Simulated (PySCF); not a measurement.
CF3C(O)NHCH3, C₃H₄F₃NO.
Cartesian coordinates in Å at the PBE0-D3(BJ)/def2-SVP level; atoms count from 1:
```
atom  x, y, z in Å
C1    -1.9200   -0.0839    0.0031
N2    -0.5490    0.3395    0.1154
C3     0.4789   -0.4853   -0.1661
O4     0.4023   -1.6382   -0.5207
C5     1.8695    0.1539    0.0181
F6     2.5054   -0.4243    1.0284
F7     1.7934    1.4702    0.2822
F8     2.5914    0.0008   -1.0806
H9    -2.4607    0.5068   -0.7529
H10   -1.9189   -1.1375   -0.3041
H11   -2.4458    0.0061    0.9663
H12   -0.3376    1.2920    0.3827
```

Computed, not measured: PySCF 2.14.0, PBE0-D3(BJ)/def2-SVP geometry optimisation, gas phase.

Take the most abundant isotopes and a rigid rotor. The values belong to one conformer with, in the numbering `[CH3:1][NH:2][C:3](=[O:4])[C:5]([F:6])([F:7])[F:8]`, C1–N2–C3–O4 -1°.

**Question.** Give the principal moments of inertia and the rotational constants in cm⁻¹.

**Answer.** Ia = 142.00, Ib = 340.65, Ic = 391.34 u·Å²; 505379 MHz·u·Å²/I gives 3559, 1484 and 1291 MHz, that is A = 0.11871, B = 0.04949, C = 0.04308 cm⁻¹.

**Question.** What kind of rotor is it?

**Answer.** An asymmetric top; Ray's κ = -0.830.

**Question.** What does the inertial defect say?

**Answer.** Not planar: Δ = Ic − Ia − Ib = -91.31 u·Å². For a rigid frame Δ = −2 Σ m c², so Σ m c² = 45.65 u·Å² lies off the ab plane: 1.62 from hydrogen and 44.04 from heavier atoms. The atom farthest from that plane is 1.14 Å away.

**Question.** Which types of transition are allowed, and where do some lines up to J = 2 fall?

**Answer.** The dipole components are |μa| = 2.44 D, |μb| = 3.26 D, |μc| = 0.05 D. Intensities carry the squares of the components, which stand as 0.56 : 1.00 : 0.00 (a : b : c). Some lines, for components of 0.1 D or more:

```csv
type,branch,"J(Ka,Kc)",MHz,lower level (cm⁻¹)
a,Q,"2(1,1) ← 2(1,2)",577,0.341
b,Q,"1(1,0) ← 1(0,1)",2268,0.093
b,Q,"2(1,1) ← 2(0,2)",2472,0.277
a,R,"1(0,1) ← 0(0,0)",2775,0.000
b,R,"2(0,2) ← 1(1,1)",3462,0.162
b,R,"1(1,1) ← 0(0,0)",4850,0.000
a,R,"2(1,2) ← 1(1,1)",5358,0.162
a,R,"2(0,2) ← 1(0,1)",5537,0.093
a,R,"2(1,1) ← 1(1,0)",5742,0.168
b,Q,"2(2,0) ← 2(1,1)",6239,0.360
b,Q,"2(2,1) ← 2(1,2)",6803,0.341
b,R,"2(1,2) ← 1(0,1)",7433,0.093
b,R,"2(2,1) ← 1(1,0)",11968,0.168
b,R,"2(2,0) ← 1(1,1)",12173,0.162
```

Whether it is a minimum is left open (no frequencies). Constants of a rigid frame at the computed geometry: no zero-point averaging, no centrifugal distortion. A rigid rotor knows nothing of internal rotation, which can split or shift real lines. Quadrupole hyperfine structure (14N) is left out.

Cost: the PBE0-D3(BJ)/def2-SVP geometry optimisation behind this (12 atoms in its input) took 2.3 min of wall time on one thread (processor not recorded).
